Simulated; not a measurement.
Gas-phase electronic energies from the program, PBE0-D4/def2-TZVP geometries. CCSD(T)/CBS is the MP2 limit (def2-TZVPP, def2-QZVPP) plus CCSD(T) − MP2 in def2-TZVPP, frozen cores. DFT in def2-TZVPP. B3LYP here is the variant with VWN-RPA as its local correlation; programs differ in this. One conformer a species, not always the lowest.

Reaction (formal exchange of groups at the Si–O bond): `O[SiH](Cl)O[SiH2]Cl` + `COCC=O` → `Cl[SiH2]O[SiH2]Cl` + `O=CCOCO`

`O[SiH](Cl)O[SiH2]Cl`:

Z-matrix (Å, degrees):
```
Si
Cl 1 2.051
O 1 1.630 2 107.1
O 1 1.621 2 110.6 3 -122.7
H 1 1.465 2 109.9 3 118.6
Si 3 1.627 1 140.8 2 -51.8
H 4 0.960 1 118.9 2 59.0
Cl 6 2.059 3 109.1 1 -36.1
H 6 1.475 3 108.7 1 -153.7
H 6 1.476 3 110.9 1 81.9
```

`COCC=O`:

Z-matrix (Å, degrees):
```
C
O 1 1.406
H 1 1.089 2 107.4
H 1 1.098 2 111.1 3 119.3
H 1 1.098 2 112.1 3 -119.3
C 2 1.396 1 112.5 3 179.4
C 6 1.513 2 112.8 1 -76.4
H 6 1.096 2 107.3 1 166.1
H 6 1.099 2 112.7 1 47.8
O 7 1.198 6 124.0 2 164.0
H 7 1.113 6 114.1 2 -18.0
```

`Cl[SiH2]O[SiH2]Cl`:

Cartesian coordinates in Å:
```
Cl -1.277 2.146 -0.822
Si 0.491 1.119 -0.965
O 0.597 0.032 0.243
Si -0.219 -1.105 1.075
Cl -1.282 -2.285 -0.219
H 0.509 0.435 -2.273
H 1.598 2.081 -0.811
H 0.765 -1.953 1.773
H -1.181 -0.472 2.000
```

`O=CCOCO`:

Cartesian coordinates in Å:
```
O 2.029 -0.710 1.626
C 1.388 -0.701 0.614
C -0.100 -0.971 0.575
O -0.720 -0.551 -0.613
C -1.035 0.810 -0.625
O 0.087 1.637 -0.593
H 1.857 -0.540 -0.379
H -0.564 -0.528 1.465
H -0.230 -2.057 0.635
H -1.633 0.960 -1.528
H -1.620 1.075 0.263
H 0.540 1.576 -1.439
```

```tsv
level	ΔE (kcal/mol)	difference from CCSD(T)/CBS
PBE-D4	36.6	-3.2
r2SCAN-D4	39.1	-0.7
PBE0-D4	37.8	-2.0
B3LYP-D4	38.9	-0.9
PBE0	37.4	-2.4
SCS-MP2/def2-TZVPP	39.5	-0.3
CCSD/def2-TZVPP	39.0	-0.8
CCSD(T)/def2-TZVPP	38.8	-1.0
SCS-MP2/def2-QZVPP	40.3	0.5
HF/CBS(def2)	39.5	-0.3
CCSD(T)/CBS	39.8	0
```

Largest T1 diagnostic among the species: 0.014.

The D4 term adds +0.8 kcal/mol with B3LYP and +0.4 kcal/mol with PBE0; it sums over pairs of atoms, weighted by their polarisabilities, and B3LYP, whose exchange is more repulsive, gets the larger term. From PBE to PBE0 (25 % exact exchange), in def2-TZVPP and without D4, ΔE moves by +1.3 kcal/mol.

CCSD(T)/CBS has its own doubt, a few kJ/mol and more with outer-core shells, so smaller differences from it don't rank the levels.

Wall times of runs on species here (9 to 12 atoms): PBE-D4/def2-TZVPP single point (4 runs), 1.9 to 2.8 s each on 2 to 4 threads, plus one NVIDIA H100 GPU for one of the runs; r2SCAN-D4/def2-TZVPP single point (4 runs), 2.2 to 5.5 s each on 2 to 4 threads, plus one NVIDIA H100 GPU for one of the runs; PBE0-D4/def2-TZVP relaxation (4 runs), 26 to 48 s each on 2 to 4 threads, plus one NVIDIA H100 GPU for one of the runs; CCSD(T)/def2-TZVPP single point (4 runs), 4.2 s to 5.6 min each on 2 to 4 threads, plus one NVIDIA H100 GPU for one of the runs. They ran on AMD EPYC 7R13 or Arm Neoverse V1 (where recorded). Some hosts and some GPUs were shared, so the times are rough. The program was a development build.
